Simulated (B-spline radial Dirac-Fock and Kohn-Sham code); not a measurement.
**Elastic and transport cross sections of flerovium for electrons**

Calculated with a radial B-spline solver, using relativistic (Dirac) partial waves in the static field of the Dirac-Fock atom with Furness-McCarthy exchange, without polarisation or absorption potentials. Below a few hundred eV the neglected polarisation potential matters, most of all at small angles. σ_tr1 and σ_tr2 weight the cross section with 1 − P₁ and 1 − P₂ of cos θ; "backward" is the share scattered beyond 90°.

```csv
energy (eV),σ (a₀²),σ_tr1 (a₀²),σ_tr2 (a₀²),σ/σ_tr1,backward (%)
200,25.4,5.77,5.05,4.39,12
250,?,?,?,?,?
300,21.4,3.86,4.18,5.55,7.7
312,21.0,3.80,4.24,5.52,7.4
421,18.0,3.63,4.81,4.95,6.4
455,17.3,3.62,4.89,4.78,6.7
500,16.5,3.60,4.92,4.59,7.2
1000,12.5,2.88,3.31,4.34,11
1500,10.6,2.16,2.24,4.92,8.8
1750,9.92,1.89,1.93,5.25,7.9
1770,9.88,1.87,1.91,5.28,7.8
1980,9.39,1.68,1.72,5.57,7.3
2000,9.35,1.67,1.70,5.60,7.2
2230,8.90,1.50,1.54,5.93,6.8
```

Task: Fill in the row for 250 eV.

Result: σ = 23.3 a₀², σ_tr1 = 4.36 a₀², σ_tr2 = 4.15 a₀², σ/σ_tr1 = 5.34, backward 9.2 %. The ratio σ/σ_tr1 is roughly the number of elastic collisions that randomise the direction.
